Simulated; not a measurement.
The thulium ion Tm2+, configuration [Kr] 4d10 4f13 5s2 5p4 6p2 (not the ground configuration). Calculated with a radial shooting solver on a logarithmic mesh with Libxc functionals: Dirac Kohn-Sham, exchange-only LDA, spin-unpolarised, spherical densities, point nucleus; open shells fill j = l - 1/2 first.

Normalised radial functions P(r) = r R(r) (large component), r in bohr:

r	4d5/2	4f5/2
0.002125	0.0001	0.0000
0.002493	0.0001	0.0000
0.002903	0.0002	0.0000
0.003379	0.0003	0.0000
0.003934	0.0004	0.0000
0.00458	0.0007	0.0000
0.005375	0.0010	0.0000
0.006257	0.0016	0.0000
0.007284	0.0025	0.0000
0.00848	0.0037	0.0000
0.009951	0.0058	0.0001
0.01158	0.0088	0.0001
0.01349	0.0132	0.0002
0.0157	0.0197	0.0003
0.01828	0.0291	0.0005
0.02145	0.0436	0.0009
0.02497	0.0633	0.0015
0.02907	0.0907	0.0025
0.03384	0.1281	0.0042
0.0394	0.1781	0.0070
0.04623	0.2466	0.0117
0.05382	0.3283	0.0191
0.06266	0.4258	0.0304
0.07294	0.5352	0.0478
0.08492	0.6484	0.0736
0.09965	0.7560	0.1134
0.116	0.8258	0.1666
0.1351	0.8386	0.2383
0.1572	0.7684	0.3309
0.183	0.5953	0.4450
0.2148	0.2962	0.5851
0.2501	-0.0814	0.7297
0.2911	-0.5071	0.8735
0.3389	-0.9176	1.0009
0.3945	-1.2435	1.0958
0.463	-1.4345	1.1466
0.539	-1.4482	1.1426
0.6275	-1.3155	1.0907
0.7305	-1.0830	1.0000
0.8504	-0.8094	0.8827
0.9979	-0.5352	0.7440
1.162	-0.3242	0.6092
1.352	-0.1751	0.4802
1.574	-0.0832	0.3631
1.848	-0.0325	0.2572
2.151	-0.0112	0.1754
2.504	-0.0032	0.1125
2.915	-0.0007	0.0672
3.394	-0.0001	0.0368
3.983	0.0000	0.0175
4.636	0.0000	0.0076
5.397	0.0000	0.0028
6.283	0.0000	0.0009
7.315	0.0000	0.0002
8.584	0.0000	0.0000
9.993	0.0000	0.0000
11.63	0.0000	0.0000

4d5/2: eigenvalue -193.46 eV, 1 radial node at r = 0.243 bohr, <r> = 0.578 bohr, 90 % of the charge inside 0.870 bohr. 4f5/2: eigenvalue -29.628 eV, 0 radial nodes, <r> = 0.763 bohr, 90 % of the charge inside 1.32 bohr.

Time and hardware: the calculation behind this took 0.2 s of wall time on one thread (processor not recorded).
